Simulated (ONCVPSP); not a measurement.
# Configuration tests for Rn (ONCV)

radon (Rn), optimised norm-conserving Vanderbilt (ONCV), made with ONCVPSP 4.0.1 (LDA (Perdew-Wang 92), scalar-relativistic). Core [Kr] 4d10 4f14, reference 5s2 5p6 5d10 6s2 6p4 (charge +2). Waves: 5s+6s: rc 1.30 bohr, ncon 4, nbas 9, qcut 7.6 1/bohr, 2 projectors; 5p+6p: rc 1.35 bohr, ncon 5, nbas 9, qcut 10.7 1/bohr, 2 projectors; 5d: rc 1.25 bohr, ncon 5, nbas 10, qcut 13.5 1/bohr, 2 projectors, debl 3.3 Ha. Local part: polynomial inside 0.80 bohr (lpopt 5, dvloc0 1 Ha). Core correction: Teter function, fcfact 2.75, rcfact 1.7.

Energies are relative to the spin-unpolarised reference configuration 5s2 5p6 5d10 6s2 6p4; without spin polarisation the order of configurations can differ from experiment.

```json
{"valence configuration": "5s2 5p6 5d10 6s2 6p6", "charge": "0", "ΔE all-electron (eV)": "-32.553", "error AE − PS (meV)": "+15"}
{"valence configuration": "5s2 5p6 5d10 6s2 6p5", "charge": "+1", "ΔE all-electron (eV)": "-20.612", "error AE − PS (meV)": "+9.9"}
{"valence configuration": "5s2 5p6 5d9 6s2 6p6", "charge": "+1", "ΔE all-electron (eV)": "20.858", "error AE − PS (meV)": "-28"}
```

Q: What are ΔE and the potential's error for 5s2 5p6 5d10 6s2 6p3?

A: ΔE = 29.991 eV all-electron; the error (AE − PS) is -15 meV.

Levels in the configuration 5s2 5p6 5d10 6s2 6p3:

```csv
level,all-electron (eV),pseudo (eV)
5s,-233.289,-233.317
5p,-159.230,-159.237
5d,-77.526,-77.526
6s,-51.341,-51.343
6p,-34.900,-34.900
```

Note: ghosts flagged at negative energy: s at -97.5 eV; GHOST(+) flagged for p at 311.4 eV. A true bound ghost makes a file unfit for plane-wave use.

Run time: the ONCVPSP run behind this needed 6.6 s of wall time on one thread (processor not recorded). Launch command: `oncvpsp.x < Rn.dat > Rn.out`.
